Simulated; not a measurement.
Input for the program:
Input:
```yaml
crystal:
  periodic: [false, false, false]
  atoms:
    - {symbol: N, position_ang: [0.00669643, 0.12471327, 0.03430287]}
    - {symbol: H, position_ang: [-0.85214990, -0.39082144, -0.12434158]}
    - {symbol: H, position_ang: [0.80527491, -0.48217148, -0.11577850]}
basis:
  gaussian:
    orbitals: def2-SVP
hamiltonian:
  xc: pbe0
magnetization: {spin_polarized: true, initial_magnetization: 1}
correlation: {method: ccsd}
```

Q: What does this run give for the T1 diagnostic, number of basis functions, SCF-reference <S^2>, coupled-cluster correlation energy (without the perturbative part)?

A: 
T1 diagnostic: 0.005
number of basis functions: 24
SCF-reference <S^2>: 0.753
coupled-cluster correlation energy (without the perturbative part): -0.1636 Eh
